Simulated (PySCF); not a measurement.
Someone meant to run HF/6-31G, IEF-PCM(water) in PySCF on C$_{3}$H$_{3}$N$_{2}$ (SMILES [c]1ncc[nH]1), doublet (typed; the unrestricted solution is spin-contaminated), at a GFN2-xTB geometry.

Here is a job for PySCF.
```python
from pyscf import gto, scf, solvent

mol = gto.M(
    atom='''
C     0.507063   -1.037653    0.082046
N    -0.768891   -0.961573    0.120872
C    -1.062533    0.372446    0.002425
C     0.098459    1.082365   -0.108291
N     1.115617    0.149898   -0.054888
H    -2.078682    0.710975    0.006453
H     0.290703    2.130380   -0.216653
H     2.102959    0.337426   -0.108773
''',
    basis='6-31g',
    charge=0,
    spin=1,
    verbose=4,
)

mf = scf.UHF(mol)
mf = mf.PCM()
mf.with_solvent.method = 'IEF-PCM'
mf.with_solvent.eps = 1.78
mf.kernel()
```

The log (banner, timings and long lists left out):

```
PySCF version 2.14.0

[INPUT] verbose = 4
[INPUT] num. atoms = 8
[INPUT] num. electrons = 35
[INPUT] charge = 0
[INPUT] spin (= nelec alpha-beta = 2S) = 1
[INPUT] symmetry False subgroup None
[INPUT] Mole.unit = angstrom
[INPUT] Symbol           X                Y                Z      unit          X                Y                Z       unit  Magmom
[...]
nuclear repulsion = 155.834564236122
number of shells = 31
number of NR pGTOs = 122
number of NR cGTOs = 51
basis = 6-31g
ecp = {}

******** <class 'pyscf.solvent._attach_solvent.PCMUHF'> ********
method = PCMUHF
initial guess = minao
damping factor = 0
level_shift factor = 0
DIIS = <class 'pyscf.scf.diis.CDIIS'>
diis_start_cycle = 1
diis_space = 8
diis_damp = 0
SCF conv_tol = 1e-09
SCF conv_tol_grad = None
SCF max_cycles = 50
direct_scf = True
direct_scf_tol = 1e-13
number electrons alpha = 18  beta = 17
******** <class 'pyscf.solvent.pcm.PCM'> (In testing) ********

WARN: PCM is an experimental feature. It is still in testing.
Features and APIs may be changed in the future.

lebedev_order = 29 (302 grids per sphere)
eps = 1.78
frozen = False
Set gradient conv threshold to 3.16228e-05
PCM E_diel = -7.14904254349209e-05
Solvent Energy = -7.14904254349209e-05
init E= -225.736039916056

PCM E_diel = -0.00891957406043358
Solvent Energy = -0.00891957406043358
cycle= 1 E= -223.959677091109  delta_E= 1.78  |g|= 0.333  |ddm|= 2.24
PCM E_diel = -0.0046048623553198
Solvent Energy = -0.0046048623553198
cycle= 2 E= -224.030530407994  delta_E= -0.0709  |g|= 0.191  |ddm|= 0.688
PCM E_diel = -0.0061368857652758
Solvent Energy = -0.0061368857652758
cycle= 3 E= -224.048341461102  delta_E= -0.0178  |g|= 0.0612  |ddm|= 0.219
PCM E_diel = -0.00556372069953845
Solvent Energy = -0.00556372069953845
cycle= 4 E= -224.052284678153  delta_E= -0.00394  |g|= 0.0233  |ddm|= 0.123
PCM E_diel = -0.00567497682238914
Solvent Energy = -0.00567497682238914
cycle= 5 E= -224.053310310755  delta_E= -0.00103  |g|= 0.0148  |ddm|= 0.0504
PCM E_diel = -0.0056361966470953
Solvent Energy = -0.0056361966470953
cycle= 6 E= -224.054093170359  delta_E= -0.000783  |g|= 0.0111  |ddm|= 0.0457
PCM E_diel = -0.00562309484582509
Solvent Energy = -0.00562309484582509
cycle= 7 E= -224.054696615618  delta_E= -0.000603  |g|= 0.00919  |ddm|= 0.0437
PCM E_diel = -0.00557835201012076
Solvent Energy = -0.00557835201012076
cycle= 8 E= -224.055323703293  delta_E= -0.000627  |g|= 0.00723  |ddm|= 0.057
PCM E_diel = -0.00550623620662189
Solvent Energy = -0.00550623620662189
cycle= 9 E= -224.055941230581  delta_E= -0.000618  |g|= 0.00528  |ddm|= 0.0771
PCM E_diel = -0.00545466169978325
Solvent Energy = -0.00545466169978325
cycle= 10 E= -224.056198186831  delta_E= -0.000257  |g|= 0.00402  |ddm|= 0.0442
PCM E_diel = -0.00540043492091534
Solvent Energy = -0.00540043492091534
cycle= 11 E= -224.056363686002  delta_E= -0.000165  |g|= 0.0028  |ddm|= 0.0402
PCM E_diel = -0.00534708172439856
Solvent Energy = -0.00534708172439856
cycle= 12 E= -224.05645095986  delta_E= -8.73e-05  |g|= 0.00128  |ddm|= 0.0381
PCM E_diel = -0.00533025219737275
Solvent Energy = -0.00533025219737275
cycle= 13 E= -224.056464345804  delta_E= -1.34e-05  |g|= 0.000527  |ddm|= 0.0164
PCM E_diel = -0.00532615755394752
Solvent Energy = -0.00532615755394752
cycle= 14 E= -224.056464976207  delta_E= -6.3e-07  |g|= 0.000226  |ddm|= 0.00214
PCM E_diel = -0.00532508797360909
Solvent Energy = -0.00532508797360909
cycle= 15 E= -224.056465184002  delta_E= -2.08e-07  |g|= 9.19e-05  |ddm|= 0.00191
PCM E_diel = -0.00532482093040777
Solvent Energy = -0.00532482093040777
cycle= 16 E= -224.056465201947  delta_E= -1.79e-08  |g|= 4.95e-05  |ddm|= 0.000272
PCM E_diel = -0.00532500450412064
Solvent Energy = -0.00532500450412064
cycle= 17 E= -224.05646520487  delta_E= -2.92e-09  |g|= 2.82e-05  |ddm|= 0.000115
PCM E_diel = -0.00532483380046328
Solvent Energy = -0.00532483380046328
cycle= 18 E= -224.05646520746  delta_E= -2.59e-09  |g|= 1.8e-05  |ddm|= 0.000121
PCM E_diel = -0.00532470623978618
Solvent Energy = -0.00532470623978618
cycle= 19 E= -224.05646520925  delta_E= -1.79e-09  |g|= 5.25e-06  |ddm|= 0.000128
PCM E_diel = -0.00532465406621105
Solvent Energy = -0.00532465406621105
cycle= 20 E= -224.056465209431  delta_E= -1.81e-10  |g|= 2.78e-06  |ddm|= 4.18e-05
PCM E_diel = -0.0053246549900398
Solvent Energy = -0.0053246549900398
Extra cycle  E= -224.056465209445  delta_E= -1.43e-11  |g|= 2.11e-06  |ddm|= 4.76e-06
converged SCF energy = -224.056465209445  <S^2> = 0.939521  2S+1 = 2.1813033
```

Question: Diagnose this run.

Answer: The optical dielectric constant of water was typed for the static one. The run ends without an error, but with the wrong result: -224.05647 Eh against -224.06720 Eh for the correct input (6.74 kcal/mol). Signs: <S^2> 0.94 in place of 0.90. Mend: 78.3553.
```diff
 mf.with_solvent.method = 'IEF-PCM'
-mf.with_solvent.eps = 1.78
+mf.with_solvent.eps = 78.3553
 mf.kernel()
```
